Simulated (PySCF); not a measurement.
Isomers of CH5NSi2. Gas-phase values, no solvent. One relaxed conformer stands for each flexible species; it need not be the lowest. Strings in code marks are SMILES.

Computed with B3LYP-D3(BJ)/def2-TZVP (PySCF). All candidates: neutral, multiplicity 1. B3LYP has the VWN-RPA correlation part, as in Gaussian. Excitations are Tamm–Dancoff values on a coarser integration grid. The basis has no diffuse functions, so Rydberg states are missing or too high.

The HOMO comes out as -6.57 eV and the LUMO is -1.44 eV. The S1 excitation (TDA) comes out as 3.62 eV.

Problem. Say which member has these values.
A. `C1=N[SiH2][SiH2]1`
B. `N[SiH]=C=[SiH2]`
C. `N=C1[SiH2][SiH2]1`
D. `N=C=[SiH][SiH3]`

Solution. A, `C1=N[SiH2][SiH2]1`. The others give `N=C1[SiH2][SiH2]1`: -6.17 eV, -2.14 eV, 2.73 eV; `N[SiH]=C=[SiH2]`: -5.66 eV, -1.46 eV, 2.97 eV; `N=C=[SiH][SiH3]`: -6.01 eV, -2.03 eV, 3.37 eV
